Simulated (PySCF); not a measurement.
How a change of structure moves an absorption spectrum

Theory: TDDFT CAM-B3LYP/def2-SVPD, vertical, gas phase, core orbitals frozen in the response, def2 core potentials past Kr in PySCF. Geometries: PBE0-D3(BJ)/def2-SVP; one conformer of each isolated species. Triplets are in the Tamm–Dancoff approximation. Atoms past krypton carry core potentials; spin–orbit coupling is left out.

Parent: MoO2Cl2 (`[O]=[Mo](=[O])([Cl])[Cl]`), with lowest singlet excitation energy 4.53 eV, mean static polarisability 71.0 au, lowest triplet energy 4.06 eV, HOMO energy -11.42 eV, LUMO energy -3.00 eV, HOMO–LUMO gap 8.43 eV. Its spectrum: 4.53 eV (f 0.003); 4.69 eV (f 0.000); 4.71 eV (f 0.001); 4.96 eV (f 0.041); 5.11 eV (f 0.000).

Shifts from the parent:

| change | SMILES | Δ S1 (eV) | Δ α (au) | Δ T1 (eV) | Δ HOMO (eV) | Δ LUMO (eV) | Δ gap (eV) |
| --- | --- | --- | --- | --- | --- | --- | --- |
| ligand (both): Cl to F | [O]=[Mo](=[O])([F])[F] | +0.45 | -30.1 | +0.34 | -0.29 | +0.62 | +0.91 |
| ligand (both): Cl to SMe | C[S][Mo](=[O])(=[O])[S]C | -0.89 | +44.7 | -1.29 | +2.82 | +0.98 | -1.83 |
| ligand (both): Cl to NH2 | [NH2][Mo]([NH2])(=[O])=[O] | -0.02 | -7.6 | -0.02 | +2.28 | +2.19 | -0.10 |
| ligand (both): Cl to Br | [O]=[Mo](=[O])([Br])[Br] | -0.49 | +16.5 | -0.35 | +0.90 | -0.06 | -0.96 |
| ligand (both): Cl to CH2SiH3 | [O]=[Mo](=[O])([CH2][SiH3])[CH2][SiH3] | -0.37 | +57.2 | -0.17 | +1.54 | +1.27 | -0.28 |
| ligand (both): Cl to OH | [O]=[Mo](=[O])([OH])[OH] | +0.37 | -19.3 | +0.47 | +0.65 | +1.71 | +1.06 |

Problem. Predict the same shifts for this change: ligand (both): Cl to Me (`[CH3][Mo]([CH3])(=[O])=[O]`).

Solution. Δ lowest singlet excitation energy -0.43 eV, Δ mean static polarisability +0.4 au, Δ lowest triplet energy -0.27 eV, Δ HOMO energy +1.31 eV, Δ LUMO energy +1.23 eV, Δ HOMO–LUMO gap -0.08 eV. Spectrum: 302 nm (f 0.004); 271 nm (f 0.006); 249 nm (f 0.018); 247 nm (f 0.001); 231 nm (f 0.004). S1 falls most with ligand (both): Cl to SMe (-0.89 eV), and it rises most with ligand (both): Cl to F (+0.45 eV). S1 is simply the lowest singlet of each species and needn't be the same kind of state throughout. Over these 7 changes the shifts of S1 and of the HOMO–LUMO gap correlate with r = 0.95.

Lowest levels of each derivative:
- `[O]=[Mo](=[O])([F])[F]`: 4.97 eV (f 0.001); 5.02 eV (f 0.006); 5.79 eV (f 0.005)
- `C[S][Mo](=[O])(=[O])[S]C`: 3.64 eV (f 0.102); 3.82 eV (f 0.006); 4.29 eV (f 0.004)
- `[NH2][Mo]([NH2])(=[O])=[O]`: 4.51 eV (f 0.003); 4.80 eV (f 0.000); 5.11 eV (f 0.000)
- `[CH3][Mo]([CH3])(=[O])=[O]`: 4.10 eV (f 0.004); 4.58 eV (f 0.006); 4.97 eV (f 0.018)
- `[O]=[Mo](=[O])([Br])[Br]`: 4.04 eV (f 0.000); 4.21 eV (f 0.002); 4.27 eV (f 0.051)
- `[O]=[Mo](=[O])([CH2][SiH3])[CH2][SiH3]`: 4.16 eV (f 0.000); 4.69 eV (f 0.003); 4.90 eV (f 0.006)
- `[O]=[Mo](=[O])([OH])[OH]`: 4.90 eV (f 0.001); 5.30 eV (f 0.004); 5.70 eV (f 0.000)

Timing: 8 timed runs behind this (TDDFT CAM-B3LYP/def2-SVPD; inputs of 5 to 17 atoms) took 17 s to 9.4 min of wall time each (median 2.3 min), on one thread of Intel Xeon Platinum 8488C or Intel Xeon at 2.5 GHz (where recorded). Some hosts were shared, so the times are rough.
